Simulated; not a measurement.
Reactions of `CCBN[SiH3]`.

Calculated with an electronic-structure code (gas phase, PBE0-D4/def2-TZVP geometries, no zero-point term in ΔE). CCSD(T)/CBS adds triple-zeta CCSD(T) − MP2 to the extrapolated MP2 energy (def2 sets, frozen cores). This one scheme is used for every species. DFT in def2-TZVPP. B3LYP here is the variant with VWN-RPA as its local correlation; programs differ in this. def2 core potentials past Kr. For Se, Zr outer-core shells are correlated without core-valence functions, which leaves a few kJ/mol of doubt a bond. Scalar relativity is left out up to krypton. One conformer a species, not always the lowest.

```json
{"reaction": "`CCBN[SiH3]` + `CBN` → `CCCBN` + `BN[SiH3]`", "B3LYP-D4 (kcal/mol)": "12.2", "PBE-D4 (kcal/mol)": "12.6", "CCSD(T)/CBS(def2) (kcal/mol)": "11.6"}
{"reaction": "`CCBN[SiH3]` + `[SiH3]S` → `CCBS[SiH3]` + `N[SiH3]`", "B3LYP-D4 (kcal/mol)": "11.0", "PBE-D4 (kcal/mol)": "9.2", "CCSD(T)/CBS(def2) (kcal/mol)": "10.3"}
{"reaction": "`CCBN[SiH3]` + `O[SiH](F)S` → `CS[SiH](O)F` + `CBN[SiH3]`", "B3LYP-D4 (kcal/mol)": "0.0", "PBE-D4 (kcal/mol)": "-0.1", "CCSD(T)/CBS(def2) (kcal/mol)": "0.9"}
{"reaction": "`CCBN[SiH3]` + `BC` → `BCBCC` + `N[SiH3]`", "B3LYP-D4 (kcal/mol)": "28.4", "PBE-D4 (kcal/mol)": "26.8", "CCSD(T)/CBS(def2) (kcal/mol)": "27.6"}
{"reaction": "`CCBN[SiH3]` + `[F][AlH][SeH]` → `C[Se][AlH][F]` + `CBN[SiH3]`", "B3LYP-D4 (kcal/mol)": "0.0", "PBE-D4 (kcal/mol)": "-0.2", "CCSD(T)/CBS(def2) (kcal/mol)": "0.7"}
{"reaction": "`CCBN[SiH3]` + `CC[O][Zr]([OH])([OH])[O]CC` → `CC[O][Zr]([OH])([O]CC)[O]CC` + `BN[SiH3]`", "B3LYP-D4 (kcal/mol)": "14.4", "PBE-D4 (kcal/mol)": "15.6", "CCSD(T)/CBS(def2) (kcal/mol)": "16.2"}
```

Largest T1 diagnostic: 0.015, for `CC[O][Zr]([OH])([OH])[O]CC`.

Wall-clock times of runs on species here (5 to 27 atoms): PBE-D4/def2-TZVPP single point (16 runs), 0.65 to 18 s each on 2 to 11 threads, plus one NVIDIA H100 GPU for 2 of the runs; CCSD(T)/def2-TZVPP single point (16 runs), 3.6 s to 15 min each on 2 to 11 threads, plus one NVIDIA H100 GPU for 3 of the runs. They ran on various AMD EPYC, Arm Neoverse and Intel Xeon processors (where recorded). Some hosts and some GPUs were shared, so the times are rough. The program was a development build.
